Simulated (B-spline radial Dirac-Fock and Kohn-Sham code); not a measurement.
# Ionisation of each subshell: Pu⁴⁺

System: plutonium as Pu⁴⁺, configuration [Rn] 5f2 7s2 (not the ground configuration); nuclear rms radius 5.8948 fm (A = 244).

Input of the calculation (task.json; shells as n, l, electrons):

```json
{"items": [{
  "Z": 94,
  "q": 4,
  "cfg": [[1, 0, 2], [2, 0, 2], [2, 1, 6], [3, 0, 2], [3, 1, 6], [3, 2, 10], [4, 0, 2], [4, 1, 6], [4, 2, 10], [4, 3, 14], [5, 0, 2], [5, 1, 6], [5, 2, 10], [5, 3, 2], [6, 0, 2], [6, 1, 6], [7, 0, 2]],
  "A": 244,
  "rrms": 5.8948,
  "do": ["binding"]
}]}
```

Command: `python xray_run.py task.json out`

Calculated with a radial atomic solver, using relaxed Dirac-Fock hole states (ΔSCF) with Breit and QED corrections and a finite nucleus. Correlation energy is missing from these numbers. Energies are counted from the vacuum level.

All terms are in eV, carry their sign (relaxation lowers the binding energy) and add up to the binding energy; ⟨r⟩ is the mean radius of the orbital in the initial state.

| subshell | −ε (Koopmans) | relaxation | Breit | self-energy | vacuum polarisation | binding energy | ⟨r⟩ (bohr) |
| --- | --- | --- | --- | --- | --- | --- | --- |
| K (1s) | 122747.9 | -104.77 | -517.45 | -372.61 | 95.96 | 121849.0 | 0.013 |
| L1 (2s) | 23356.1 | -61.86 | -64.85 | -61.76 | 15.38 | 23183.0 | 0.055 |
| L2 (2p1/2) | 22515.1 | -67.89 | -107.39 | -6.01 | 1.94 | 22335.8 | 0.044 |
| L3 (2p3/2) | 18249.6 | -61.35 | -56.36 | -5.66 | -0.46 | 18125.8 | 0.055 |
| M1 (3s) | 6070.1 | -34.21 | -12.87 | -14.48 | 3.61 | 6012.1 | 0.142 |
| M2 (3p1/2) | 5687.7 | -35.88 | -21.75 | -1.76 | 0.50 | 5628.8 | 0.134 |
| M3 (3p3/2) | 4689.4 | -32.30 | -10.60 | -1.48 | -0.15 | 4644.9 | 0.152 |
| M4 (3d3/2) | 4089.7 | -36.11 | -9.42 | 0.95 | -0.17 | 4044.9 | 0.131 |
| M5 (3d5/2) | 3891.1 | -34.94 | -6.19 | 0.45 | -0.16 | 3850.2 | 0.137 |
| N1 (4s) | 1658.3 | -15.11 | -2.92 | -3.85 | 0.97 | 1637.4 | 0.309 |
| N2 (4p1/2) | 1483.5 | -15.31 | -5.10 | -0.37 | 0.12 | 1462.8 | 0.307 |
| N3 (4p3/2) | 1217.0 | -13.47 | -2.09 | -0.30 | -0.06 | 1201.1 | 0.343 |
| N4 (4d3/2) | 938.6 | -13.80 | -1.53 | 0.31 | -0.06 | 923.5 | 0.339 |
| N5 (4d5/2) | 889.6 | -13.26 | -0.75 | 0.19 | -0.06 | 875.7 | 0.349 |
| N6 (4f5/2) | 522.4 | -14.17 | 0.04 | 0.28 | -0.05 | 508.5 | 0.337 |
| N7 (4f7/2) | 509.6 | -13.89 | 0.38 | 0.24 | -0.04 | 496.3 | 0.342 |
| O1 (5s) | 433.2 | -5.50 | -0.61 | -0.94 | 0.24 | 426.4 | 0.642 |
| O2 (5p1/2) | 361.3 | -5.29 | -1.07 | -0.04 | 0.02 | 355.0 | 0.666 |
| O3 (5p3/2) | 296.4 | -4.50 | -0.34 | -0.02 | -0.02 | 291.5 | 0.739 |
| O4 (5d3/2) | 186.9 | -3.96 | -0.15 | 0.11 | -0.02 | 182.9 | 0.818 |
| O5 (5d5/2) | 176.8 | -3.74 | 0.01 | 0.08 | -0.02 | 173.1 | 0.844 |
| O6,7 (5f) | 64.13 | -2.20 | 0.15 | 0.07 | -0.01 | 62.14 | 1.143 |
| P1 (6s) | 112.7 | -1.22 | -0.12 | -0.20 | 0.05 | 111.2 | 1.355 |
| P2 (6p1/2) | 86.99 | -1.14 | -0.20 | 0.01 | 0.00 | 85.66 | 1.472 |
| P3 (6p3/2) | 73.24 | -0.85 | -0.05 | 0.01 | -0.01 | 72.34 | 1.649 |
| Q1 (7s) | 37.41 | -0.14 | -0.02 | -0.04 | 0.01 | 37.22 | 2.872 |

For the deepest level, K (1s), the Breit terms make up -0.425 % of the binding energy, QED -0.227 % and orbital relaxation -0.086 %.

Spin-orbit splittings: 2p 4210.0 eV, 3p 983.9 eV, 3d 194.7 eV, 4p 261.7 eV, 4d 47.80 eV, 4f 12.25 eV, 5p 63.44 eV, 5d 9.72 eV.
